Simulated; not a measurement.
Cu(THT)(SH) (C4H9CuS2), 16 atoms. Hardware: 4 threads of Arm Neoverse V2 on a shared host.

The 6-31G sets use Cartesian d functions. Correlated methods freeze 23 core orbitals.

Problem. How many basis functions does each of these runs have, and roughly what does it cost? HF/STO-3G, charge 0 singlet, energy; LC-ωPBE/def2-TZVPD, charge -1 doublet at the geometry of the charge 0 singlet, energy, from earlier orbitals; PBE-D4/def2-TZVP, charge 1 doublet at the geometry of the charge 0 singlet, energy, from earlier orbitals; PBE-D4/def2-TZVP, charge 0 triplet at the geometry of the charge 0 singlet, energy, from earlier orbitals; B3LYP-D4/6-31G, charge 0 singlet, energy; PBE-D4/def2-TZVP, charge 0 singlet, energy, from earlier orbitals; CAM-B3LYP-D4/def2-TZVP, charge 0 singlet, energy, from earlier orbitals; CCSD(T)/def2-SVP, charge 0 singlet, energy, from earlier orbitals; LC-ωPBE/def2-TZVP, charge 1 doublet at the geometry of the charge 0 singlet, energy, from earlier orbitals; HF/6-31G, charge 0 singlet, energy; PBE0-D4/def2-TZVP, charge 0 singlet, energy, from earlier orbitals; r2SCAN-D4/def2-TZVP, charge 0 triplet at the geometry of the charge 0 singlet, energy, from earlier orbitals.

Solution. Other jobs shared the machine, so times can vary by a factor of up to 3. A dash marks memory too small to be measured apart from the calling script's.

| run | functions | fitting or Cholesky vectors | wall time | peak host memory (GiB) |
| --- | --- | --- | --- | --- |
| HF/6-31G, charge 0 singlet, energy | 109 | 1361 | 0.95 s | – |
| HF/STO-3G, charge 0 singlet, energy | 65 | 795 | 1.8 s | – |
| B3LYP-D4/6-31G, charge 0 singlet, energy | 109 | 1361 | 2.3 s | – |
| PBE-D4/def2-TZVP, charge 0 singlet, energy, from earlier orbitals | 297 | 2091 | 4.8 s | – |
| CAM-B3LYP-D4/def2-TZVP, charge 0 singlet, energy, from earlier orbitals | 297 | 2200 | 9.5 s | 1.6 |
| PBE0-D4/def2-TZVP, charge 0 singlet, energy, from earlier orbitals | 297 | 2200 | 9.5 s | 1.4 |
| PBE-D4/def2-TZVP, charge 1 doublet at the geometry of the charge 0 singlet, energy, from earlier orbitals | 297 | 2091 | 11 s | – |
| PBE-D4/def2-TZVP, charge 0 triplet at the geometry of the charge 0 singlet, energy, from earlier orbitals | 297 | 2091 | 14 s | – |
| LC-ωPBE/def2-TZVP, charge 1 doublet at the geometry of the charge 0 singlet, energy, from earlier orbitals | 297 | 2091 | 28 s | 2 |
| CCSD(T)/def2-SVP, charge 0 singlet, energy, from earlier orbitals | 168 | 1719 | 60 s | 1.8 |
| r2SCAN-D4/def2-TZVP, charge 0 triplet at the geometry of the charge 0 singlet, energy, from earlier orbitals | 297 | 2091 | 61 s | 1.5 |
| LC-ωPBE/def2-TZVPD, charge -1 doublet at the geometry of the charge 0 singlet, energy, from earlier orbitals | 369 | 2210 | 64 s | 3.4 |
